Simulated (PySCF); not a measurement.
Compound: C4H6O2S.
Atom-mapped SMILES: `[CH2:1]=[C:2]=[CH:3][CH2:4][SH:5](=[O:6])=[O:7]` (hydrogens: H8, H9 on C1; H10 on C3; H11, H12 on C4; H13 on S5)

Method: PBE0-D3(BJ)/def2-SVP geometry optimisation, gas phase in PySCF; density fitting, grid level 1; the optimiser is geomeTRIC in internal coordinates, started from a GFN2-xTB structure.

Geometry at step 4:
```
atom  x, y, z in Å
C1      2.5427   -0.8106    0.2061
C2      1.4500   -0.3014   -0.2982
C3      0.3597    0.2288   -0.8047
C4     -0.6382    0.9834    0.0096
S5     -1.9625   -0.1061    0.5684
O6     -2.5770   -0.7218   -0.5947
O7     -2.7442    0.5924    1.5737
H8      3.4794   -0.2433    0.2224
H9      2.5503   -1.8219    0.6266
H10     0.1377    0.0765   -1.8668
H11    -0.2260    1.4598    0.9091
H12    -1.1808    1.7437   -0.5733
H13    -1.1965   -1.0792    1.1909
```

Q: What forces act on the atoms?

A: 
```csv
atom,Fx (eV/Å),Fy (eV/Å),Fz (eV/Å)
C1,-0.071,0.004,-0.007
C2,0.010,0.028,-0.007
C3,0.091,0.042,0.029
C4,-0.040,0.047,-0.108
S5,0.185,-0.134,0.157
O6,-0.099,-0.046,-0.188
O7,-0.124,0.100,0.118
H8,0.004,-0.007,-0.018
H9,0.024,0.005,-0.001
H10,-0.038,-0.039,-0.004
H11,0.050,-0.077,0.044
H12,0.015,0.012,-0.023
H13,-0.005,0.065,0.007
```

The largest, 0.28 eV/Å, acts on S5; the rms over all components is 0.074 eV/Å. The forces sum to zero within rounding, as they must for an isolated molecule in no field.

Q: Give the force on S5 in Eh/bohr and in nN.

A: 0.277 eV/Å ÷ 51.422 = 0.00539 Eh/bohr, and 0.277 eV/Å × 1.602 = 0.44 nN.

Q: How far is this geometry from the end of the optimisation?

A: 0.019 eV above it, and 0.245 Å rms away after alignment. The bonds farthest from their final lengths, with half the difference of the two atoms' forces along the bond (positive lengthens):

| bond | now (Å) | final (Å) | force along bond (eV/Å) |
| --- | --- | --- | --- |
| S5=O6 | 1.452 | 1.456 | +0.18 |
| S5–H13 | 1.386 | 1.383 | -0.16 |
| S5=O7 | 1.452 | 1.455 | +0.13 |
| C4–H12 | 1.101 | 1.103 | -0.05 |
| C2=C3 | 1.314 | 1.312 | -0.04 |

The angle farthest from its final value is C4–C3–H10, 117.6° against 116.8°.

The cost below is that of the whole optimisation. Hardware: one thread, Arm Neoverse V1 (aarch64), shared host with 64 logical CPUs at a one-minute load of 47. Cost: 70 s of wall time, 0.58 GiB resident at most.
